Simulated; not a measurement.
Species: S2+. Configuration: [Ne] 3s2 3p1.75 4s0.25 (fractional occupations, a model configuration). All-electron calculation, non-relativistic Kohn-Sham, exchange-only r2SCAN, spin-unpolarised, spherical densities, point nucleus; meta-GGA in the generalised Kohn-Sham scheme. Program: a radial shooting solver on a logarithmic mesh with Libxc functionals.

Unscreened Slater integrals over Kohn-Sham orbitals (hartree).

\begin{tabular}{lr}
integral & value \\ \hline
F0(4s,4s) & 0.20983 \\
F0(4s,3p) & 0.26162 \\
G1(4s,3p) & 0.021210 \\
F0(4s,3s) & 0.26475 \\
G0(4s,3s) & 0.014128 \\
F0(4s,2p) & 0.28773 \\
G1(4s,2p) & 0.0074340 \\
F0(3p,3p) & 0.51306 \\
F2(3p,3p) & 0.26225 \\
F0(3p,3s) & 0.53851 \\
G1(3p,3s) & 0.36079 \\
F0(3p,2p) & 0.69437 \\
F2(3p,2p) & 0.12007 \\
G0(3p,2p) & 0.048394 \\
G2(3p,2p) & 0.048133 \\
F0(3s,3s) & 0.56835 \\
F0(3s,2p) & 0.75154 \\
G1(3s,2p) & 0.055577 \\
F0(2p,2p) & 2.0780 \\
F2(2p,2p) & 0.96297 \\
\end{tabular}

Derived for the open shells (J is the average intra-shell exchange parameter used in DFT+U). 3p: J = F2/5 = 0.05245 hartree.

Time and hardware: the run behind this took 0.11 s of wall time on one thread of Arm Neoverse N1. The host was shared with other jobs.
